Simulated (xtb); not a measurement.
C2H5Be (SMILES [Be+][CH2]C), charge +1, singlet, geometry from GFN2-xTB (such geometries of metal compounds can be far from the true shape); GFN2-xTB run with xtb.

A correct input:

xtb was given this input:
```
$ xtb mol.xyz --gfn 2 --chrg 1 --uhf 0 --json

# file mol.xyz
8

Be     1.25243836     1.07828560     1.02738118
C      0.44372619    -0.09425701     0.15906099
C     -0.93021458    -0.25516904    -0.52826233
H      0.51535554    -0.96760241     0.85150017
H      1.18714206    -0.32507853    -0.64180680
H     -1.06928763     0.48214219    -1.31003639
H     -1.74137440    -0.16066887     0.18393799
H     -0.98265868    -1.24537850    -0.97791166
```

It converges to -6.97009 Eh.

Edit:
```diff
-H      1.18714206    -0.32507853    -0.64180680
+Hh     1.18714206   -0.32507853   -0.64180680
```

Task: What happens when this is run?

Result: The element symbol of atom 5 was typed as Hh. The program stops before any SCF cycle: `-1- Error: Cannot map symbol to atomic number`.

Edit:
```diff
 # file mol.xyz
-8
+9
```

Task: What does the program do after this edit?

Result: The first line of the XYZ file counts one atom too many. The program stops before any SCF cycle: `-1- Error: Atom number missmatch in xyz file`.

Edit:
```diff
-$ xtb mol.xyz --gfn 2 --chrg 1 --uhf 0 --json
+$ xtb mol.xyz --gfn 2 --chrg 1 --uhf 1 --json
```

Task: What happens when this is run?

Result: --uhf was given the multiplicity, not the number of unpaired electrons. The program accepts it and gives the same energy as the correct input, -6.97009 Eh, so here the slip does no harm.

Edit:
```diff
-H      1.18714206    -0.32507853    -0.64180680
+H     1,18714206   -0.32507853   -0.64180680
```

Task: What happens when this is run?

Result: A coordinate of atom 5 has a decimal comma. The run ends without an error, but with the wrong result: -6.96102 Eh against -6.97009 Eh for the correct input (5.70 kcal/mol). Signs: gap 1.81 eV in place of 1.79 eV; gradient norm 0.109 Eh/bohr in place of 0.000 Eh/bohr.
